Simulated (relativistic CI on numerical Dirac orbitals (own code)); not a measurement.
**Forbidden lines of At⁵⁺**

These numbers are calculated, not measured: Dirac-Coulomb-Breit CI, separate exchange-only KLI orbitals for each configuration, model QED (radiative potential, 1s self-energy scaled to tabulated hydrogen-like ionisation energies), valence Slater integrals scaled by 0.85, P86 correlation energy added to each configuration (own radial code, finite nucleus).

Configuration list (outside the closed core [Xe] 4f14): 5d10 6s2, 5d10 6s 6p, 5d10 6s 6d, 5d10 6s 6f, 5d10 6s 5f, 5d10 6s 7s, 5d10 6p 6d, 5d9 6s2 5f, 5d10 6s 7p, 5d9 6s2 6p, 5d10 6p2, 5d9 5f 6p2, 5d10 6d2, 5d9 5f 6d2, 5d10 5f2, 5d9 5f3. Double excitations out of closed p, d and f shells are left out; levels of such configurations are missing from the list, as are those of other unlisted configurations, and high levels can miss mixing partners. These lack a partner that the ground configuration has and come out too high: 5d9 6s2 6p.

| λ vac (Å) | Lower | Upper | Type | A (s⁻¹) | log gf |
| --- | --- | --- | --- | --- | --- |
| 385.11 | 5d10 6s 5f 3F°_3 [13] | 5d9 6s2 5f 3G°_3 [71] | E2 | 1.07e+04 | -5.78 |
| 385.20 | 5d10 6s 5f 3F°_2 [14] | 5d9 6s2 5f 3G°_3 [71] | E2 | 2.57e+04 | -5.40 |
| 389.56 | 5d10 6s 5f 3F°_4 [15] | 5d9 6s2 5f 3G°_4 [70] | E2 | 2.42e+04 | -5.30 |
| 397.35 | 5d10 6s 5f 1F°_3 [16] | 5d9 6s2 5f 3G°_3 [71] | E2 | 2.35e+04 | -5.41 |
| 399.05 | 5d10 6s 5f 3F°_4 [15] | 5d9 6s2 5f 1H°_5 [67] | E2 | 1.79e+04 | -5.33 |
| 402.31 | 5d10 6s 5f 3F°_3 [13] | 5d9 6s2 5f 3H°_4 [66] | E2 | 1.41e+04 | -5.51 |
| 411.35 | 5d10 6s 5f 1F°_3 [16] | 5d9 6s2 5f 1H°_5 [67] | E2 | 1.76e+04 | -5.31 |
| 444.11 | 5d10 6s 5f 3F°_4 [15] | 5d9 6s2 5f 3G°_5 [62] | E2 | 2.52e+04 | -5.09 |
| 461.60 | 5d10 6s 5f 1F°_3 [16] | 5d9 6s2 5f 1G°_4 [61] | E2 | 1.08e+04 | -5.51 |
| 464.95 | 5d10 6s 5f 3F°_4 [15] | 5d9 6s2 5f 3H°_6 [56] | E2 | 1.33e+04 | -5.25 |
| 476.82 | 5d10 6s 5f 1F°_3 [16] | 5d9 6s2 5f 3H°_5 [57] | E2 | 1.15e+04 | -5.37 |
| 498.71 | 5d9 6s2 6p 3F°_2 [25] | 5d9 6s2 5f 3G°_3 [71] | E2 | 5.15e+04 | -4.87 |
| 504.43 | 5d10 6s 6p 3P°_0 [2] | 5d10 6s 5f 3F°_2 [14] | E2 | 8.27e+04 | -4.80 |
| 504.47 | 5d9 6s2 6p 3F°_3 [22] | 5d9 6s2 5f 1F°_3 [63] | E2 | 1.72e+04 | -5.34 |
| 506.51 | 5d9 6s2 6p 3P°_2 [21] | 5d9 6s2 5f 1G°_4 [61] | E2 | 2.15e+04 | -5.13 |
| 509.48 | 5d9 6s2 6p 3P°_1 [26] | 5d9 6s2 5f 3G°_3 [71] | E2 | 2.73e+04 | -5.13 |
| 514.07 | 5d9 6s2 6p 3P°_2 [21] | 5d9 6s2 5f 3D°_3 [59] | E2 | 4.33e+04 | -4.92 |
| 514.34 | 5d9 6s2 6p 3F°_3 [22] | 5d9 6s2 5f 1G°_4 [61] | E2 | 5.44e+04 | -4.71 |
| 515.21 | 5d9 6s2 6p 3P°_2 [21] | 5d9 6s2 5f 1D°_2 [58] | E2 | 5.93e+04 | -4.93 |
| 521.74 | 5d10 6s 6p 3P°_1 [3] | 5d10 6s 5f 3F°_2 [14] | E2 | 6.48e+04 | -4.88 |
| 521.90 | 5d10 6s 6p 3P°_1 [3] | 5d10 6s 5f 3F°_3 [13] | E2 | 8.28e+04 | -4.63 |
| 527.95 | 5d9 6s2 6p 3F°_2 [25] | 5d9 6s2 5f 3H°_4 [66] | E2 | 8.76e+04 | -4.48 |
| 533.31 | 5d9 6s2 6p 3F°_3 [22] | 5d9 6s2 5f 3H°_5 [57] | E2 | 9.73e+04 | -4.34 |
| 630.62 | 5d10 6s 6p 3P°_2 [4] | 5d10 6s 5f 3F°_4 [15] | E2 | 6.91e+04 | -4.43 |
| 638.08 | 5d9 6s2 6p 3F°_4 [29] | 5d9 6s2 5f 3G°_5 [62] | E2 | 1.96e+04 | -4.88 |
| 641.92 | 5d9 6s2 6p 1D°_2 [30] | 5d9 6s2 5f 1F°_3 [63] | E2 | 2.43e+04 | -4.98 |
| 662.37 | 5d9 6s2 6p 3D°_2 [40] | 5d9 6s2 5f 3G°_4 [70] | E2 | 2.89e+04 | -4.77 |
| 667.04 | 5d9 6s2 6p 3D°_3 [31] | 5d9 6s2 5f 3G°_5 [62] | E2 | 2.78e+04 | -4.69 |
| 672.44 | 5d9 6s2 6p 3F°_3 [38] | 5d9 6s2 5f 1H°_5 [67] | E2 | 4.22e+04 | -4.50 |
| 682.00 | 5d9 6s2 6p 3F°_4 [29] | 5d9 6s2 5f 3H°_6 [56] | E2 | 4.33e+04 | -4.41 |

Terms are leading LS components. Brackets give the number of a level in order of energy, since labels repeat. The list gives strong lines, with weight on those to low levels, among the lowest 88 of 1500 levels, so that lines to higher ones, which can be the strongest, are missing. Levels whose partners in the same complex of configurations lie outside the list can be far off, and so can their lines. Rates are taken at the computed energies, electric ones in the length gauge.

At this charge configurations can still be misplaced by up to about 7 % of their energy. Levels and lines within the n = 5 or 6 shells can be off by up to 10 % or somewhat more, and those that change n by about 2 %, since core polarisation is missing. Levels that differ in their count of f electrons can be misplaced by several ten thousand cm⁻¹, since the correlation energy of f electrons is missing or only estimated; rates across such gaps can be off by orders of magnitude.

LS names give the leading component of a level, which can be under half, so a name can repeat, a term be missing and a line seem to break the LS rules.

Run time: the calculation behind this took 2.9 s of wall time on one thread of Intel Xeon Platinum 8375C (Ice Lake). The host was shared with other jobs, which can slow a run.
